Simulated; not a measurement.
Charge is removed step by step from the 3p down level of the germanium ion Ge2+, starting from [Ne] 3s2 3p(up 3, down 3) 3d10 4s2. Level of theory: scalar-relativistic Kohn-Sham, r2SCAN, spin-polarised, spherical densities, finite nucleus; meta-GGA in the generalised Kohn-Sham scheme; Fermi nuclear charge, rms radius 4.0742 fm (a radial shooting solver on a logarithmic mesh with Libxc functionals). At the starting occupation the eigenvalue is -138.96 eV. Estimate the energy to remove one whole electron from this level, the eigenvalue at the end, and how far E(n) bends from a straight line.

Answer. Delta-SCF 150.68 eV; final eigenvalue -162.82 eV; the deviation from the straight line is -2.984 eV at 0.5 electron removed, the largest on the grid computed. Slater's transition state (half an electron removed) gives 150.66 eV. Integrating minus the eigenvalue over the occupation (Janak's theorem) gives 150.73 eV. In this scalar-relativistic scheme the density is built from large components alone, so the theorem holds only approximately. The mean slope of the eigenvalue, de/dn, is 23.9 eV per electron.

Run times: 5 timed runs behind this took 0.2 to 0.22 s of wall time each (median 0.2 s), on one thread of Arm Neoverse N1. The hosts were shared, so the times are rough.
